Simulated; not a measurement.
Results of a calculation; reference values are marked as such.
All-electron atom: the hafnium ion Hf2+ in [Xe] 4f14 5d2 (the NIST ground configuration). Code: a radial shooting solver on a logarithmic mesh with Libxc functionals. Model: scalar-relativistic Kohn-Sham, SCAN, spin-unpolarised, spherical densities, finite nucleus; meta-GGA in the generalised Kohn-Sham scheme; Fermi nuclear charge, rms radius 5.347 fm.

X-ray form factor f0, the Fourier transform of the density (f0(0) = 70):

sin(theta)/lambda (1/angstrom)  f0 (electrons)
0.05                                    69.276
0.1                                     67.273
0.15                                    64.385
0.2                                     61.021
0.25                                    57.496
0.3                                     54.013
0.4                                     47.588
0.5                                     42.088
0.6                                     37.426
0.8                                     29.983
1                                       24.480
1.25                                    19.833
1.5                                     16.951
2                                       13.423

Timing: the calculation behind this took 0.11 s (wall time) on one thread (processor not recorded).
